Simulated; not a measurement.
Db IV, configuration [Rn] 5f14 6d1 7d1 (not the ground configuration). All-electron calculation, scalar-relativistic Kohn-Sham, PBE, spin-unpolarised, spherical densities, finite nucleus; Fermi nuclear charge, rms radius 5.96 fm (estimated from 0.836 A^(1/3) + 0.57 fm). Program: a radial shooting solver on a logarithmic mesh with Libxc functionals.

Radial electron density D(r) = 4 pi r^2 rho(r):

r (bohr),D(r) (e/bohr)
0.0006653,28.97
0.0007808,34.87
0.0009236,42.13
0.001084,50.15
0.001282,59.78
0.001505,70.11
0.00178,82.10
0.002089,94.43
0.002471,108.0
0.0029,120.9
0.00343,133.9
0.004025,144.8
0.004724,153.3
0.005588,158.7
0.006557,159.9
0.007757,156.8
0.009103,150.8
0.01077,143.1
0.01264,137.7
0.01495,137.6
0.01754,145.6
0.02075,163.1
0.02435,184.9
0.02881,205.7
0.0338,215.2
0.03967,209.7
0.04693,191.5
0.05507,174.5
0.06514,171.7
0.07644,187.4
0.09043,208.2
0.1061,210.0
0.1255,184.4
0.1473,152.3
0.1743,140.2
0.2045,152.7
0.24,161.7
0.2839,141.1
0.3331,101.1
0.3941,68.89
0.4625,60.52
0.5471,61.81
0.642,57.34
0.7594,45.39
0.8912,33.53
1.054,24.06
1.237,17.11
1.463,10.91
1.717,6.166
2.015,2.952
2.384,1.149
2.798,0.4558
3.309,0.2797
3.884,0.3093
4.594,0.3228
5.391,0.2415
6.378,0.1191
7.484,0.04090
8.853,0.008224
10.39,0.001053

D(r) has 6 maxima, at r = 0.00635, 0.0346, 0.0995, 0.236, 0.543, 4.34 bohr, and minima at 0.0138, 0.0611, 0.171, 0.466, 3.39 bohr, inside which lie 1.79, 10.60, 30.38, 63.10, 101.10 electrons.

Cost: the calculation behind this took 0.25 s of wall time on one thread (processor not recorded).
